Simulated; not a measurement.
Reaction (cleavage of the Si–Si bond): `O/C=C/[SiH2][SiH3]` + `NBO` → `NBO[SiH3]` + `O/C=C/[SiH3]`

Isolated molecules relaxed with PBE0-D4/def2-TZVP; ΔE leaves out vibrations. CBS: MP2 limit from def2 TZ/QZ plus the TZ coupled-cluster correction, frozen cores. This one scheme is used for every species. Double bonds are as drawn, so ΔE can hold a change between cis and trans. Functionals use def2-TZVPP. B3LYP here is the variant with VWN-RPA as its local correlation; programs differ in this. One conformer a species, not always the lowest.

`O/C=C/[SiH2][SiH3]`:

Z-matrix (Å, degrees):
```
Si
Si 1 2.343
C 1 1.845 2 111.3
H 1 1.491 2 108.1 3 122.9
H 1 1.492 2 109.3 3 -119.7
H 2 1.489 1 111.3 3 -176.2
H 2 1.490 1 110.3 3 -56.2
H 2 1.489 1 110.4 3 63.3
C 3 1.332 1 121.8 2 -116.7
H 3 1.088 1 120.7 2 61.6
O 9 1.351 3 122.7 1 178.5
H 9 1.089 3 121.8 1 -1.6
H 11 0.960 9 109.9 3 179.4
```

`NBO`:

Cartesian coordinates in Å:
```
N -0.705 0.330 0.732
B 0.034 -0.217 -0.320
O 1.370 0.076 -0.409
H -0.296 0.930 1.427
H -1.685 0.156 0.854
H -0.507 -0.930 -1.124
H 1.788 -0.344 -1.160
```

`NBO[SiH3]`:

Cartesian coordinates in Å:
```
N 2.105 0.465 -0.065
B 0.899 -0.171 0.228
O -0.270 0.344 -0.269
Si -1.837 -0.126 -0.136
H 2.989 0.130 0.273
H 2.158 1.295 -0.631
H 0.897 -1.161 0.910
H -2.617 0.973 0.486
H -2.374 -0.396 -1.494
H -1.951 -1.352 0.697
```

`O/C=C/[SiH3]`:

Cartesian coordinates in Å:
```
O -0.550 -0.911 -2.256
C -0.373 -0.126 -1.178
C 0.122 -0.484 0.009
Si 0.297 0.728 1.388
H -0.259 -1.806 -2.049
H -0.695 0.888 -1.393
H 0.425 -1.521 0.152
H -0.493 0.320 2.583
H -0.189 2.053 0.918
H 1.714 0.861 1.826
```

| level | ΔE (kJ/mol) | difference from CCSD(T)/CBS |
| --- | --- | --- |
| PBE-D4 | -67.2 | 25.9 |
| r2SCAN-D4 | -86.6 | 6.5 |
| PBE0-D4 | -75.2 | 17.9 |
| B3LYP-D4 | -92.9 | 0.2 |
| ωB97X-V | -91.6 | 1.5 |
| ωB97M-V | -96.1 | -3.0 |
| B2PLYP | -99.2 | -6.1 |
| PBE | -68.7 | 24.4 |
| r2SCAN | -87.1 | 6.0 |
| PBE0 | -76.6 | 16.5 |
| B3LYP | -95.2 | -2.1 |
| HF/def2-TZVPP | -121.7 | -28.6 |
| MP2/def2-TZVPP | -100.8 | -7.7 |
| SCS-MP2/def2-TZVPP | -105.9 | -12.8 |
| CCSD/def2-TZVPP | -97.5 | -4.4 |
| CCSD(T)/def2-TZVPP | -94.0 | -0.9 |
| HF/def2-QZVPP | -123.4 | -30.3 |
| MP2/def2-QZVPP | -100.9 | -7.8 |
| SCS-MP2/def2-QZVPP | -105.8 | -12.7 |
| HF/CBS(def2) | -123.6 | -30.5 |
| MP2/CBS(def2) | -99.9 | -6.8 |
| CCSD/CBS(def2) | -96.7 | -3.6 |
| CCSD(T)/CBS | -93.1 | 0 |

Largest T1 diagnostic among the species: 0.013.

In def2-TZVPP, CCSD(T) changes the Hartree–Fock value by +27.7 kJ/mol (the triples alone add +3.5 kJ/mol) and MP2 changes it by +20.9 kJ/mol. From PBE to PBE0 (25 % exact exchange), in def2-TZVPP and without D4, ΔE moves by −7.9 kJ/mol.

CCSD(T)/CBS has its own doubt, a few kJ/mol and more with outer-core shells, so smaller differences from it don't rank the levels.

Wall times of runs on species here (7 to 13 atoms): PBE-D4/def2-TZVPP single point (4 runs), 1.2 to 2.5 s each on 2 to 4 threads; B3LYP-D4/def2-TZVPP single point (4 runs), 1.9 to 4.6 s each on 2 to 4 threads; B97M-V/def2-TZVPP single point (3 runs), 3.2 to 6.5 s each on 2 threads; CCSD(T)/def2-QZVPP single point, 6.5 s on one NVIDIA H100 GPU, with 2 threads; MP2/def2-QZVPP single point (3 runs), 8.5 to 23 s each on 2 to 4 threads; PBE0-D4/def2-TZVP vibrational analysis (3 runs), 55 to 96 s each on 2 threads. They ran on various AMD EPYC and Intel Xeon processors (where recorded). Some hosts and some GPUs were shared, and the program was a development build.
